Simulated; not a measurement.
**Which method gave which barrier?**

Saddle point of C$_{2}$H$_{8}$AlN, singlet (C₂H₈AlN ([CH3][NH][AlH][CH3]) → CH₄AlN ([CH3][N][AlH]) + CH₄; bonds formed: C2–H5; bonds broken: Al1–C2, N3–H5), PBE0-D4/def2-TZVP structure:

```json
{"atom": "Al1", "x (Å)": "0.5590", "y (Å)": "0.2233", "z (Å)": "1.1386"}
{"atom": "C2", "x (Å)": "1.4248", "y (Å)": "1.1075", "z (Å)": "-0.6479"}
{"atom": "N3", "x (Å)": "-0.6460", "y (Å)": "-0.4895", "z (Å)": "0.2110"}
{"atom": "C4", "x (Å)": "-1.8092", "y (Å)": "-1.2874", "z (Å)": "0.0395"}
{"atom": "H5", "x (Å)": "0.3788", "y (Å)": "0.3590", "z (Å)": "-0.5968"}
{"atom": "H6", "x (Å)": "1.4253", "y (Å)": "0.6465", "z (Å)": "2.3920"}
{"atom": "H7", "x (Å)": "2.4180", "y (Å)": "0.6792", "z (Å)": "-0.4777"}
{"atom": "H8", "x (Å)": "1.3901", "y (Å)": "2.1302", "z (Å)": "-0.2585"}
{"atom": "H9", "x (Å)": "1.3119", "y (Å)": "1.1913", "z (Å)": "-1.7321"}
{"atom": "H10", "x (Å)": "-2.6319", "y (Å)": "-0.7124", "z (Å)": "-0.4092"}
{"atom": "H11", "x (Å)": "-2.1988", "y (Å)": "-1.7114", "z (Å)": "0.9753"}
{"atom": "H12", "x (Å)": "-1.6220", "y (Å)": "-2.1362", "z (Å)": "-0.6339"}
```

Computed with an electronic-structure code (basis: def2-TZVPP, with def2-QZVPP for the basis limit); correlated methods freeze the cores. Extrapolation: Hartree–Fock as exp(−7.88 √X), correlation as X^−2.97. Four methods, as single points on the PBE0-D4 structures, gave these electronic barriers from the start structure: 2.905, 2.977, 3.450, 3.956 eV.

Question: The methods were, in alphabetical order, BHLYP-D4, BLYP-D4, HF, r2SCAN-D4. Which gave which? (Judge from chemistry; the calculation decides.)

Answer: By the calculation: BLYP-D4 2.905; r2SCAN-D4 2.977; BHLYP-D4 3.450; HF 3.956 eV. For comparison, CCSD(T) at an estimated basis limit (MP2 extrapolated from triple and quadruple zeta, plus CCSD(T) − MP2 in triple zeta) gives 3.185 eV.

T1 diagnostic: at most 0.018.

Labels in which every atom is bracketed show which atoms are joined, not bond orders.

For scale, one of the runs: CCSD(T)/def2-TZVPP, 247 basis functions (an equivalent command: `dft run in.yaml --threads 4`). Time: 75 s of wall clock on 4 CPU threads; the host was shared. Peak host memory: 5 GiB.
